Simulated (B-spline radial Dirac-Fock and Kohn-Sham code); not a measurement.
## Ra 5p1/2: cross section and angular parameters

System: the Ra atom, [Rn] 7s2; threshold 200.0 eV (tabulated edge). Method: Dirac-Hartree-Slater photoionisation with a Latter tail; cross sections with all multipoles, angular parameters from the dipole term and its interference with E2. Computed with a B-spline atomic structure program.

For linearly polarised light dσ/dΩ = σ/(4π) [1 + β P₂(cos θ) + (δ + γ cos²θ) sin θ cos φ], with θ from the polarisation vector and φ the angle between the beam and the projection of the electron momentum on the plane normal to the polarisation.

```tsv
hν (eV)	σ (kb)	β	γ	δ
300	62.3	0.376	0.378	-0.007
370	39.1	-0.032	0.031	0.043
400	34.2	-0.058	-0.032	0.055
561	22.8	0.329	0.095	0.060
714	18.3	0.733	0.326	0.041
744	17.6	0.795	0.361	0.038
800	16.4	0.899	0.417	0.031
954	13.8	1.115	0.510	0.018
1290	10.1	1.385	0.539	0.003
1830	6.69	1.573	0.417	-0.005
1900	6.37	1.587	0.398	-0.006
2000	5.96	1.605	0.370	-0.007
2070	5.70	1.616	0.351	-0.007
2120	5.52	1.624	0.338	-0.007
2340	4.83	1.650	0.281	-0.008
2880	?	?	?	?
3990	2.19	1.719	0.027	-0.009
5414.7	1.31	1.717	-0.003	-0.009
8220	0.607	1.681	0.161	-0.008
10700	0.359	1.642	0.392	-0.004
11600	0.304	1.628	0.480	-0.002
12000	0.283	1.622	0.519	-0.001
12400	0.264	1.616	0.559	0.000
```

Problem. Give the values at 2880 eV.

Solution. σ = 3.61 kb, β = 1.690, γ = 0.164, δ = -0.009.
